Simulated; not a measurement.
Problem. Charge is removed step by step from the 2s level of Ar, starting from [Ar]. Method: non-relativistic Kohn-Sham, SCAN, spin-unpolarised, spherical densities, point nucleus; meta-GGA in the generalised Kohn-Sham scheme; computed with a radial shooting solver on a logarithmic mesh with Libxc functionals. At the starting occupation the eigenvalue is -300.39 eV. Estimate the energy to remove one whole electron from this level, the eigenvalue at the end, and how far E(n) bends from a straight line.

Solution. Delta-SCF 317.89 eV; final eigenvalue -335.80 eV; the deviation from the straight line is -4.433 eV at 0.5 electron removed, the largest on the grid computed. Slater's transition state (half an electron removed) gives 317.75 eV. Integrating minus the eigenvalue over the occupation (Janak's theorem) gives 317.87 eV. The mean slope of the eigenvalue, de/dn, is 35.4 eV per electron.

Timing: 9 timed runs behind this took 0.08 s of wall time each, on one thread (processor not recorded).
